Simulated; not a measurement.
Results of a calculation; reference values are marked as such.
Species: La III. Configuration: [Xe] 5d1.

Code: a radial shooting solver on a logarithmic mesh with Libxc functionals. Model: scalar-relativistic Kohn-Sham, HCTH/407, spin-unpolarised, spherical densities, point nucleus.

Energy parts (eV):
| part | energy |
|---|---|
| total | -231236.69 |
| kinetic | 244575.01 |
| electron-nucleus | -558840.55 |
| Hartree | 88692.86 |
| exchange-correlation | -5664.01 |

Orbitals (lengths in bohr, moments of r in powers of bohr; <r^-3> diverges for s and p1/2):
| orbital | occ. | eigenvalue (eV) | <r^2> | <r^4> | <r^-3> | <r> |
|---|---|---|---|---|---|---|
| 1s | 2 | -38755.31 | 0.0008543 | 1.920e-06 | - | 0.02508 |
| 2s | 2 | -6188.504 | 0.01362 | 0.0003186 | - | 0.1075 |
| 2p | 6 | -5550.873 | 0.01084 | 0.0002323 | 7488 | 0.09423 |
| 3s | 2 | -1335.762 | 0.09284 | 0.01305 | - | 0.2851 |
| 3p | 6 | -1131.963 | 0.09280 | 0.01362 | 1489 | 0.2830 |
| 3d | 10 | -839.1169 | 0.07944 | 0.01138 | 204.7 | 0.2595 |
| 4s | 2 | -280.7859 | 0.4814 | 0.3368 | - | 0.6534 |
| 4p | 6 | -214.3703 | 0.5437 | 0.4418 | 318.4 | 0.6917 |
| 4d | 10 | -118.1299 | 0.6775 | 0.7468 | 35.85 | 0.7645 |
| 4f | 0 | -17.8889 | 1.659 | 7.298 | 3.835 | 1.128 |
| 5s | 2 | -51.9980 | 2.688 | 10.53 | - | 1.548 |
| 5p | 6 | -35.3062 | 3.570 | 19.24 | 47.55 | 1.778 |
| 5d | 1 | -14.9136 | 7.777 | 100.8 | 2.967 | 2.593 |
| 6s | 0 | -13.8559 | 15.80 | 348.0 | - | 3.776 |
| 6p | 0 | -10.3399 | 21.48 | 642.2 | 7.187 | 4.405 |

The highest occupied level is 5d at -14.914 eV. The configuration is held as typed, so some empty levels lie below it. The density falls to 0.001 e/bohr^3 at r = 3.93 bohr. Summed over all electrons, <r^2> = 47.20 bohr^2, which gives a Langevin (diamagnetic) susceptibility term of -37.4 x 10^-6 cm^3/mol.

Time and hardware: the run behind this took 0.16 s on one thread (processor not recorded).
